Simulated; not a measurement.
Values are calculated unless marked as measured or tabulated.
Ionisation ladder of vanadium, from V to V2+. Each ion is in the ground configuration listed by NIST, and IE = E(next ion) - E(this ion). Code: a radial shooting solver on a logarithmic mesh with Libxc functionals. Model: Dirac Kohn-Sham, PBE, spin-unpolarised, spherical densities, point nucleus; open shells are shared between the two j in proportion to 2j + 1.

species  configuration  E (hartree)  IE, Delta-SCF (eV)  -e(HOMO) (eV)   HOMO  <r> HOMO (bohr)  IE, NIST (eV)  kind  error (eV)
V         [Ar] 3d3 4s2   -949.01672               7.197          4.702  4s1/2             3.35          6.746  exp.      +0.451
V+            [Ar] 3d4   -948.75223              14.834          8.965  3d5/2             1.56          14.63  exp.      +0.200
V2+           [Ar] 3d3   -948.20711              28.897         21.289  3d5/2             1.32         29.311  exp.      -0.414

Reference values: NIST Atomic Spectra Database (measured). Errors are taken from the NIST values before rounding. The ionisation energy per charge of the ion left behind rises most, in proportion, at V2+ ([Ar] 3d3), from 7.417 to 9.632 eV. Against the entries that are not theoretical the mean signed error is +2.2 % and the largest +6.7 %. Spin polarisation and multiplet splitting are left out, so open shells lie too high by an amount that depends on their filling.

Beside tabulated values, note that spin-unpolarised runs miss the spin-polarisation part of the exchange energy of open shells.

Timing: 4 timed runs behind this took 0.09 to 3.4 s of wall time each, on one thread (processor not recorded).
